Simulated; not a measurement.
All-electron atom: Ac4+ in [Xe] 4f14 5d10 6s1 6p5 6d1 (not the ground configuration). Calculated with a radial shooting solver on a logarithmic mesh with Libxc functionals: Dirac Kohn-Sham, exchange-only PBE, spin-unpolarised, spherical densities, finite nucleus; open shells fill j = l - 1/2 first; Fermi nuclear charge, rms radius 5.6697 fm.

X-ray form factor f0, the Fourier transform of the density (f0(0) = 85):

sin(theta)/lambda (1/angstrom)  f0 (electrons)
0.05                                    84.100
0.1                                     81.624
0.15                                    78.113
0.2                                     74.151
0.25                                    70.165
0.3                                     66.376
0.4                                     59.595
0.5                                     53.723
0.6                                     48.569
0.8                                     40.187
1                                       33.895
1.25                                    27.807
1.5                                     23.023
2                                       16.895

Run time: the run behind this took 0.27 s of wall time on one thread (processor not recorded).
